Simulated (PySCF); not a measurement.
C7H8CuN, charge +1, doublet (typed; the unrestricted solution is spin-contaminated), at the geometry of the source list (the multiplicity is a formal guess); TPSS/STO-3G run with PySCF.

The PySCF input:
```python
from pyscf import gto, scf, dft

mol = gto.Mole()
mol.atom = '''
    Cu   -0.15700000   -0.05940000   -0.22970000
    C    -2.08770000   -0.64720000   -0.99490000
    C    -1.12710000   -1.60180000   -1.39060000
    C    -0.17370000   -0.95050000   -2.20060000
    C    -0.54490000    0.40630000   -2.30600000
    C    -1.72780000    0.59380000   -1.56120000
    H    -2.98270000   -0.84810000   -0.42900000
    H    -1.16110000   -2.65790000   -1.17820000
    H     0.64870000   -1.42200000   -2.71350000
    H    -0.05480000    1.14980000   -2.91310000
    H    -2.29980000    1.50530000   -1.50130000
    C     2.20380000    0.85620000    3.28850000
    N     1.44550000    0.56290000    2.16050000
    C     0.81160000    0.31330000    1.21620000
    H     2.13080000    1.92260000    3.50960000
    H     3.24720000    0.59390000    3.10520000
    H     1.82920000    0.28290000    4.13840000
'''
mol.basis = 'sto-3g'
mol.charge = 1
mol.spin = 1
mol.verbose = 4
mol.build()

mf = dft.UKS(mol)
mf.xc = 'tpss'
mf.kernel()
```

What the program printed (banner, timings and long lists left out):

```
PySCF version 2.14.0

[INPUT] verbose = 4
[INPUT] num. atoms = 17
[INPUT] num. electrons = 85
[INPUT] charge = 1
[INPUT] spin (= nelec alpha-beta = 2S) = 1
[INPUT] symmetry False subgroup None
[INPUT] Mole.unit = angstrom
[INPUT] Symbol           X                Y                Z      unit          X                Y                Z       unit  Magmom
[...]
nuclear repulsion = 649.310695229048
number of shells = 40
number of NR pGTOs = 198
number of NR cGTOs = 66
basis = sto-3g
ecp = {}

******** <class 'pyscf.dft.uks.UKS'> ********
method = UKS
initial guess = minao
damping factor = 0
level_shift factor = 0
DIIS = <class 'pyscf.scf.diis.CDIIS'>
diis_start_cycle = 1
diis_space = 8
diis_damp = 0
SCF conv_tol = 1e-09
SCF conv_tol_grad = None
SCF max_cycles = 50
direct_scf = True
direct_scf_tol = 1e-13
number electrons alpha = 43  beta = 42
XC library pyscf.dft.libxc version 7.1.2
    S. Lehtola, C. Steigemann, M. J. T. Oliveira, and M. A. L. Marques,  SoftwareX 7, 1–5 (2018)
XC functionals = tpss
    J. Tao, J. P. Perdew, V. N. Staroverov, and G. E. Scuseria,  Phys. Rev. Lett. 91, 146401 (2003)
    J. P. Perdew, J. Tao, V. N. Staroverov, and G. E. Scuseria,  J. Chem. Phys. 120, 6898 (2004)
    J. Tao, J. P. Perdew, V. N. Staroverov, and G. E. Scuseria,  Phys. Rev. Lett. 91, 146401 (2003)
    J. P. Perdew, J. Tao, V. N. Staroverov, and G. E. Scuseria,  J. Chem. Phys. 120, 6898 (2004)
radial grids:
    Treutler-Ahlrichs [JCP 102, 346 (1995); DOI:10.1063/1.469408] (M4) radial grids

becke partition: Becke, JCP 88, 2547 (1988); DOI:10.1063/1.454033
pruning grids: <function nwchem_prune>
grids dens level: 3
symmetrized grids: False
atomic radii adjust function: <function treutler_atomic_radii_adjust>
small_rho_cutoff = 0
Set gradient conv threshold to 3.16228e-05
tot grids = 211832
init E= -1943.41323317529

cycle= 1 E= -1917.66514041594  delta_E= 25.7  |g|= 3.76  |ddm|= 6.43
cycle= 2 E= -1929.04164300512  delta_E= -11.4  |g|= 2.55  |ddm|= 9.07
cycle= 3 E= -1927.59572966606  delta_E= 1.45  |g|= 2.86  |ddm|=   11
cycle= 4 E= -1900.5220954387  delta_E= 27.1  |g|= 4.34  |ddm|= 11.2

cycle= 5 E= -1942.62615364206  delta_E= -42.1  |g|= 1.39  |ddm|= 8.77
cycle= 6 E= -1917.88451066341  delta_E= 24.7  |g|= 4.08  |ddm|= 4.85
cycle= 7 E= -1917.69682953831  delta_E= 0.188  |g|=    4  |ddm|= 0.0907
cycle= 8 E= -1921.97852495568  delta_E= -4.28  |g|= 5.18  |ddm|= 2.86
cycle= 9 E= -1922.39017773774  delta_E= -0.412  |g|= 5.23  |ddm|= 0.895
[...]
cycle= 21 E= -1942.40314406829  delta_E= 0.452  |g|= 2.14  |ddm|= 0.298
cycle= 22 E= -1943.71740598172  delta_E= -1.31  |g|= 0.792  |ddm|= 0.996
cycle= 23 E= -1943.76100919956  delta_E= -0.0436  |g|= 0.532  |ddm|= 1.45
cycle= 24 E= -1943.24901285826  delta_E= 0.512  |g|=  1.4  |ddm|= 1.84
cycle= 25 E= -1943.48205487232  delta_E= -0.233  |g|= 1.14  |ddm|= 0.199
cycle= 26 E= -1943.54704371151  delta_E= -0.065  |g|= 1.06  |ddm|= 0.103
cycle= 27 E= -1943.56636423771  delta_E= -0.0193  |g|= 1.03  |ddm|= 0.044
cycle= 28 E= -1943.69740023725  delta_E= -0.131  |g|= 0.836  |ddm|= 0.158
cycle= 29 E= -1943.88704586966  delta_E= -0.19  |g|= 0.452  |ddm|= 0.307
cycle= 30 E= -1943.96621240211  delta_E= -0.0792  |g|= 0.139  |ddm|= 0.291
cycle= 31 E= -1943.97589969821  delta_E= -0.00969  |g|= 0.0126  |ddm|= 0.158
cycle= 32 E= -1943.97564876647  delta_E= 0.000251  |g|= 0.0276  |ddm|= 0.046
cycle= 33 E= -1943.9760380884  delta_E= -0.000389  |g|= 0.00355  |ddm|= 0.0345
cycle= 34 E= -1943.97605068115  delta_E= -1.26e-05  |g|= 0.00179  |ddm|= 0.015
cycle= 35 E= -1943.9760530725  delta_E= -2.39e-06  |g|= 0.000489  |ddm|= 0.00422
cycle= 36 E= -1943.9760536521  delta_E= -5.8e-07  |g|= 0.000439  |ddm|= 0.00342
cycle= 37 E= -1943.97605395771  delta_E= -3.06e-07  |g|= 0.000232  |ddm|= 0.00247
cycle= 38 E= -1943.97605412992  delta_E= -1.72e-07  |g|= 0.000143  |ddm|= 0.00146
cycle= 39 E= -1943.97605422037  delta_E= -9.05e-08  |g|= 9.02e-05  |ddm|= 0.000797
cycle= 40 E= -1943.97605433186  delta_E= -1.11e-07  |g|= 8.22e-05  |ddm|= 0.00104
cycle= 41 E= -1943.97605442255  delta_E= -9.07e-08  |g|= 7.98e-05  |ddm|= 0.000844
cycle= 42 E= -1943.97605453  delta_E= -1.07e-07  |g|= 7.83e-05  |ddm|= 0.001
cycle= 43 E= -1943.97605478913  delta_E= -2.59e-07  |g|= 7.84e-05  |ddm|= 0.00242
cycle= 44 E= -1943.9760550324  delta_E= -2.43e-07  |g|= 7.83e-05  |ddm|= 0.00227
cycle= 45 E= -1943.9760556912  delta_E= -6.59e-07  |g|= 7.86e-05  |ddm|= 0.00618
cycle= 46 E= -1943.9760579135  delta_E= -2.22e-06  |g|= 7.8e-05  |ddm|= 0.0211
cycle= 47 E= -1943.97605723049  delta_E= 6.83e-07  |g|= 8.98e-05  |ddm|= 0.00655
cycle= 48 E= -1943.97606545028  delta_E= -8.22e-06  |g|= 0.000158  |ddm|= 0.0872
cycle= 49 E= -1943.97606486927  delta_E= 5.81e-07  |g|= 0.000126  |ddm|= 0.00725
cycle= 50 E= -1943.97607082707  delta_E= -5.96e-06  |g|= 0.000406  |ddm|=  0.1
SCF not converged.
SCF energy = -1943.97607082707 after 50 cycles  <S^2> = 0.90063795  2S+1 = 2.1453559
```

Convergence was not reached.
